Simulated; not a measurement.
A nudged elastic band was laid between two geometries of GaH5S (7 atoms, charge 0, multiplicity 1).

The calculation used RKS BHLYP-D4/def2-TZVP.

| Quantity | Value |
| --- | --- |
| movable images | 9 |
| climbing image | yes |
| spring | 5.0 eV/Å² |
| optimiser | quadratic models (default) |
| start path | through a guess of the saddle point |
| force threshold | 0.05 eV/Å |
| iteration limit | 60 |
| end points | relaxed |

Image 0:

```xyz
7
Properties=species:S:1:pos:R:3
Ga -0.948 -0.293 -0.592
H -0.243 0.451 -1.781
H -0.874 -1.859 -0.527
H -2.054 0.460 0.226
H 2.006 -0.260 0.462
S 0.961 0.098 1.208
H 1.153 1.401 1.004
```

Image 10:

```xyz
7
Properties=species:S:1:pos:R:3
Ga -0.757 -0.391 0.315
H 0.694 0.074 -2.166
H -0.899 -1.861 -0.166
H -1.622 0.814 -0.150
H 1.231 0.140 -1.662
S 0.786 -0.042 1.853
H 0.566 1.266 1.975
```

Q: What changes between the two ends?

A: Bonds broken: Ga1–H2, H5–S6. Bonds formed: H2–H5. GaH5S becomes GaH3S + H2.

Q: What energy profile does the band end with?

A: The forces met the threshold. The highest image is number 5 of 0 to 10, 21.7 kcal/mol above the first end and 31.4 kcal/mol above the last; the last end lies 9.7 kcal/mol below the first. A vibrational analysis at the climbing image gives one clearly imaginary mode, 1385i cm⁻¹: a first-order saddle point. The orbitals stay closed-shell, which can raise the energy where a bond breaks towards radicals; this wasn't checked here.

```tsv
image	path coordinate (Å)	energy (kcal/mol)	Ga1–H2 (Å)	H5–S6 (Å)	H2–H5 (Å)
0	0.00	0.0	1.57	1.33	3.25
1	0.47	0.1	1.57	1.33	3.11
2	0.95	0.5	1.57	1.33	2.82
3	1.42	3.1	1.57	1.33	2.21
4	1.89	9.7	1.60	1.36	1.65
5	2.36	21.7	1.73	1.63	1.10
6	2.78	7.1	1.95	2.06	0.80
7	3.20	-4.4	2.24	2.47	0.75
8	3.62	-8.1	2.49	2.84	0.74
9	4.04	-9.4	2.71	3.18	0.74
10	4.46	-9.7	2.91	3.55	0.74
```

Q: What is the geometry of the highest image?

A: 
```xyz
7
Properties=species:S:1:pos:R:3
Ga -0.784 -0.398 -0.276
H 0.421 0.170 -1.378
H -0.921 -1.930 -0.447
H -1.824 0.719 -0.016
H 0.995 0.180 -0.442
S 1.196 -0.013 1.166
H 0.918 1.271 1.393
```

Q: What are the harmonic wavenumbers there?

A: 1385i, 270, 335, 448, 616, 680, 730, 735, 1033, 1268, 1402, 1672, 2062, 2075, 2776 cm⁻¹.

Time of the run: 53 s on 2 threads of AMD EPYC 9R45 96-Core Processor (Zen 5), with other jobs on the host, peak memory 0.27 GiB.
